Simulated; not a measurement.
At4+, 81 electrons, occupied as [Hg] 6p1. Calculated with a radial shooting solver on a logarithmic mesh with Libxc functionals: non-relativistic Kohn-Sham, revPBE, spin-polarised, spherical densities, point nucleus; open shells are filled with parallel spins first (spin-orbit coupling, left out, can overturn this in heavy ions); relativity is left out, which matters for an element this heavy.

Unscreened Slater integrals over Kohn-Sham orbitals (eV). They are taken over the spin-up orbitals.

F0(6p,6p): 10.944
F2(6p,6p): 6.0750
F0(6p,6s): 11.505
G1(6p,6s): 7.9091
F0(6p,5d): 13.291
F2(6p,5d): 4.3695
G1(6p,5d): 1.3447
G3(6p,5d): 1.2813
F0(6p,5p): 13.567
F2(6p,5p): 3.7477
G0(6p,5p): 0.66347
G2(6p,5p): 0.91659
F0(6s,6s): 12.206
F0(6s,5d): 14.569
G2(6s,5d): 1.9734
F0(6s,5p): 14.924
G1(6s,5p): 1.0937
F0(5d,5d): 22.350
F2(5d,5d): 11.849
F4(5d,5d): 8.0074
F0(5d,5p): 24.026
F2(5d,5p): 12.622
G1(5d,5p): 15.889
G3(5d,5p): 9.9770
F0(5p,5p): 26.211
F2(5p,5p): 14.202

Derived for the open shells (J is the average intra-shell exchange parameter used in DFT+U). 6p: J = F2/5 = 1.215 eV.

The run behind this took 0.34 s (wall time) on one thread (processor not recorded).
